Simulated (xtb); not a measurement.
xtb input (GFN1-xTB):

```bash
xtb mol.xyz --gfn 1 --sp --chrg 0 --uhf 2
```
mol.xyz:
```
3

Cd    -0.25109247    -0.79782338    -0.38106613
Cl     1.30828566     1.28674475    -0.42634009
Cl    -0.59931869     0.96593302     1.50229152
```

Output:

```
-----------------------------------------------------------
     |                   =====================                   |
     |                           x T B                           |
     |                   =====================                   |
     |                         S. Grimme                         |
     |          Mulliken Center for Theoretical Chemistry        |
     |                    University of Bonn                     |
      -----------------------------------------------------------

   xtb is free software: you can redistribute it and/or modify it under
   the terms of the GNU Lesser General Public License as published by
   the Free Software Foundation, either version 3 of the License, or
   (at your option) any later version.

   xtb is distributed in the hope that it will be useful,
   but WITHOUT ANY WARRANTY; without even the implied warranty of
   MERCHANTABILITY or FITNESS FOR A PARTICULAR PURPOSE.  See the
   GNU Lesser General Public License for more details.

   Cite this work as:
   * C. Bannwarth, E. Caldeweyher, S. Ehlert, A. Hansen, P. Pracht,
     J. Seibert, S. Spicher, S. Grimme, WIREs Comput. Mol. Sci., 2020, 11,
     e01493. DOI: 10.1002/wcms.1493

   for GFN2-xTB:
   * C. Bannwarth, S. Ehlert and S. Grimme., J. Chem. Theory Comput., 2019,
     15, 1652-1671. DOI: 10.1021/acs.jctc.8b01176
   for GFN1-xTB:
   * S. Grimme, C. Bannwarth, P. Shushkov, J. Chem. Theory Comput., 2017,
     13, 1989-2009. DOI: 10.1021/acs.jctc.7b00118
   for GFN0-xTB:
   * P. Pracht, E. Caldeweyher, S. Ehlert, S. Grimme, ChemRxiv, 2019, preprint.
     DOI: 10.26434/chemrxiv.8326202.v1
   for GFN-FF:
   * S. Spicher and S. Grimme, Angew. Chem. Int. Ed., 2020, 59, 15665-15673.
     DOI: 10.1002/anie.202004239

   for ALPB and GBSA implicit solvation:
   * S. Ehlert, M. Stahn, S. Spicher, S. Grimme, J. Chem. Theory Comput.,
     2021, 17, 4250-4261. DOI: 10.1021/acs.jctc.1c00471

   for ddCOSMO and CPCM-X implicit solvation:
   * M. Stahn, S. Ehlert, S. Grimme, J. Phys. Chem. A,
     2023, XX, XXXX-XXXX. DOI: 10.1021/acs.jpca.3c04382

   for DFT-D4:
   * E. Caldeweyher, C. Bannwarth and S. Grimme, J. Chem. Phys., 2017,
     147, 034112. DOI: 10.1063/1.4993215
   * E. Caldeweyher, S. Ehlert, A. Hansen, H. Neugebauer, S. Spicher,
     C. Bannwarth and S. Grimme, J. Chem. Phys., 2019, 150, 154122.
     DOI: 10.1063/1.5090222
   * E. Caldeweyher, J.-M. Mewes, S. Ehlert and S. Grimme, Phys. Chem. Chem. Phys.
     2020, 22, 8499-8512. DOI: 10.1039/D0CP00502A

   for sTDA-xTB:
   * S. Grimme and C. Bannwarth, J. Chem. Phys., 2016, 145, 054103.
     DOI: 10.1063/1.4959605

   in the mass-spec context:
   * V. Asgeirsson, C. Bauer and S. Grimme, Chem. Sci., 2017, 8, 4879.
     DOI: 10.1039/c7sc00601b
   * J. Koopman and S. Grimme, ACS Omega 2019, 4, 12, 15120-15133.
     DOI: 10.1021/acsomega.9b02011

   for metadynamics refer to:
   * S. Grimme, J. Chem. Theory Comput., 2019, 155, 2847-2862
     DOI: 10.1021/acs.jctc.9b00143

   for SPH calculations refer to:
   * S. Spicher and S. Grimme, J. Chem. Theory Comput., 2021, 17, 1701-1714
     DOI: 10.1021/acs.jctc.0c01306

   for ONIOM refer to:
   * C. Plett, A. Katbashev, S. Ehlert, S. Grimme, M. Bursch,
     Phys. Chem. Chem. Phys., 2023, 25, 17860-17868. DOI: 10.1039/D3CP02178E

   for DIPRO refer to:
   * J. Kohn, N. Gildemeister, S. Grimme, D. Fazzi, A. Hansen,
     J. Chem. Phys., 2023, just accepted.

   for PTB refer to:
   * S. Grimme, M. Mueller, A. Hansen, J. Chem. Phys., 2023, 158, 124111.
     DOI: 10.1063/5.0137838

   with help from (in alphabetical order)
   P. Atkinson, C. Bannwarth, F. Bohle, G. Brandenburg, E. Caldeweyher
   M. Checinski, S. Dohm, S. Ehlert, S. Ehrlich, I. Gerasimov, C. Hölzer
   A. Katbashev, J. Kohn, J. Koopman, C. Lavigne, S. Lehtola, F. März, M. Müller,
   F. Musil, H. Neugebauer, J. Pisarek, C. Plett, P. Pracht, F. Pultar,
   J. Seibert, P. Shushkov, S. Spicher, M. Stahn, M. Steiner, T. Strunk,
   J. Stückrath, T. Rose, and J. Unsleber

   ID    Z sym.   atoms
    1   48 Cd     1
    2   17 Cl     2, 3

           -------------------------------------------------
          |                Calculation Setup                |
           -------------------------------------------------

           -------------------------------------------------
          |                 G F N 1 - x T B                 |
           -------------------------------------------------

        Reference                      10.1021/acs.jctc.7b00118
      * Hamiltonian:
        H0-scaling (s, p, d)           1.850000    2.250000    2.000000
        zeta-weighting                 0.000000
      * Dispersion:
        s8                             2.400000
        a1                             0.630000
        a2                             5.000000
        s9                             0.000000
      * Repulsion:
        kExp                           1.500000
        rExp                           1.000000
      * Coulomb:
        alpha                          2.000000
        third order                    atomic
        anisotropic                    false
      * Halogen bond correction:
        rad-scale                      1.300000
        damping                        0.440000

          ...................................................
          :                      SETUP                      :
          :.................................................:
          :  # basis functions                  24          :
          :  # atomic orbitals                  22          :
          :  # shells                            8          :
          :  # electrons                        16          :
          :  # halogen bonds                     0          :
          :  max. iterations                   250          :
          :  Hamiltonian                  GFN1-xTB          :
          :  restarted?                      false          :
          :  GBSA solvation                  false          :
          :  PC potential                    false          :
          :  electronic temp.          300.0000000     K    :
          :  accuracy                    1.0000000          :
          :  -> integral cutoff          0.2500000E+02      :
          :  -> integral neglect         0.1000000E-07      :
          :  -> SCF convergence          0.1000000E-05 Eh   :
          :  -> wf. convergence          0.2000000E-04 e    :
          :  Broyden damping             0.4000000          :
          :  net charge                          0          :
          :  unpaired electrons                  2          :
          ...................................................

 iter      E             dE          RMSdq      gap      omega  full diag
   1     -9.2948628 -0.929486E+01  0.224E+00    6.45       0.0  T
   2     -9.2980156 -0.315284E-02  0.135E+00    6.66       1.0  T
   3     -9.2981746 -0.159006E-03  0.550E-01    6.73       1.0  T
   4     -9.2981801 -0.544984E-05  0.232E-02    6.72       2.5  T
   5     -9.2981809 -0.805113E-06  0.167E-03    6.72      34.6  T
   6     -9.2981809  0.753854E-09  0.111E-03    6.72      52.2  T
   7     -9.2981809 -0.134796E-08  0.150E-06    6.72   38377.6  T
   8     -9.2981809 -0.284217E-13  0.314E-07    6.72  100000.0  T

   *** convergence criteria satisfied after 8 iterations ***

         #    Occupation            Energy/Eh            Energy/eV
      -------------------------------------------------------------
         1        2.0000           -0.8853887             -24.0927
       ...           ...                  ...                  ...
         3        2.0000           -0.5159639             -14.0401
         4        2.0000           -0.4790196             -13.0348
         5        2.0000           -0.4633915             -12.6095
         6        2.0000           -0.4510291             -12.2731
         7        2.0000           -0.4464776             -12.1493
         8        1.0000           -0.4125414             -11.2258
         9        1.0000           -0.3730738             -10.1519 (HOMO)
        10                         -0.1261946              -3.4339 (LUMO)
        11                         -0.0565574              -1.5390
        12                         -0.0220953              -0.6012
        13                         -0.0205449              -0.5591
        14                         -0.0190246              -0.5177
       ...                                ...                  ...
        22                          0.1163544               3.1662
      -------------------------------------------------------------
                  HL-Gap            0.2468792 Eh            6.7179 eV
             Fermi-level           -0.3395699 Eh           -9.2402 eV

 transition dipole moment (au) for excitation:           8           9
     X       Y       Z
  -0.4402  -0.0740   0.4450  total (au/Debye):    0.630   1.602
 dE (eV)             :    1.074
 oscillator strength :  0.14782E-01

 SCC (total)                   0 d,  0 h,  0 min,  0.009 sec
 SCC setup                      ...        0 min,  0.000 sec (  1.743%)
 Dispersion                     ...        0 min,  0.000 sec (  0.574%)
 classical contributions        ...        0 min,  0.000 sec (  0.292%)
 integral evaluation            ...        0 min,  0.002 sec ( 19.160%)
 iterations                     ...        0 min,  0.002 sec ( 25.172%)
 molecular gradient             ...        0 min,  0.002 sec ( 21.383%)
 printout                       ...        0 min,  0.003 sec ( 31.363%)

         :::::::::::::::::::::::::::::::::::::::::::::::::::::
         ::                     SUMMARY                     ::
         :::::::::::::::::::::::::::::::::::::::::::::::::::::
         :: total energy              -9.298605244065 Eh    ::
         :: gradient norm              0.014052143435 Eh/a0 ::
         :: HOMO-LUMO gap              6.717924589493 eV    ::
         ::.................................................::
         :: SCC energy                -9.298180885743 Eh    ::
         :: -> electrostatic           0.003889816348 Eh    ::
         :: repulsion energy           0.000695018328 Eh    ::
         :: dispersion energy         -0.001119376650 Eh    ::
         :: halogen bond corr.         0.000000000000 Eh    ::
         :: add. restraining           0.000000000000 Eh    ::
         :: total charge               0.000000000145 e     ::
         :::::::::::::::::::::::::::::::::::::::::::::::::::::

           -------------------------------------------------
          |                Property Printout                |
           -------------------------------------------------

    * Orbital Energies and Occupations

         #    Occupation            Energy/Eh            Energy/eV
      -------------------------------------------------------------
         1        2.0000           -0.8853887             -24.0927
         2        2.0000           -0.8788371             -23.9144
         3        2.0000           -0.5159639             -14.0401
         4        2.0000           -0.4790196             -13.0348
         5        2.0000           -0.4633915             -12.6095
         6        2.0000           -0.4510291             -12.2731
         7        2.0000           -0.4464776             -12.1493
         8        1.0000           -0.4125414             -11.2258
         9        1.0000           -0.3730738             -10.1519 (HOMO)
        10                         -0.1261946              -3.4339 (LUMO)
        11                         -0.0565574              -1.5390
        12                         -0.0220953              -0.6012
        13                         -0.0205449              -0.5591
        14                         -0.0190246              -0.5177
        15                         -0.0162351              -0.4418
Note: The following floating-point exceptions are signalling: IEEE_DENORMAL
normal termination of xtb
        16                         -0.0138369              -0.3765
        17                         -0.0115353              -0.3139
        18                         -0.0110168              -0.2998
        19                         -0.0100552              -0.2736
        20                         -0.0086452              -0.2352
       ...                                ...                  ...
        22                          0.1163544               3.1662
      -------------------------------------------------------------
                  HL-Gap            0.2468792 Eh            6.7179 eV
             Fermi-level           -0.3395699 Eh           -9.2402 eV

  Mulliken/CM5 charges         n(s)   n(p)   n(d)
     1Cd    0.29031  0.34397   1.416  0.294  0.000
     2Cl   -0.14516 -0.17198   1.954  5.185  0.006
     3Cl   -0.14516 -0.17198   1.954  5.185  0.006

Wiberg/Mayer (AO) data.
largest (>0.10) Wiberg bond orders for each atom

 ---------------------------------------------------------------------------
     #   Z sym  total        # sym  WBO       # sym  WBO       # sym  WBO
 ---------------------------------------------------------------------------
     1  48 Cd   1.003 --     2 Cl   0.502     3 Cl   0.502
     2  17 Cl   1.035 --     3 Cl   0.534     1 Cd   0.502
     3  17 Cl   1.035 --     2 Cl   0.534     1 Cd   0.502
 ---------------------------------------------------------------------------

Topologies differ in total number of bonds
Writing topology from bond orders to xtbtopo.mol

 dipole moment from electron density (au)
     X       Y       Z
  -0.3891  -1.2362  -0.5905  total (Debye):    3.620

           -------------------------------------------------
          | TOTAL ENERGY               -9.298605244065 Eh   |
          | GRADIENT NORM               0.014052143435 Eh/α |
          | HOMO-LUMO GAP               6.717924589493 eV   |
           -------------------------------------------------

------------------------------------------------------------------------
------------------------------------------------------------------------
 total:
 SCF:
```
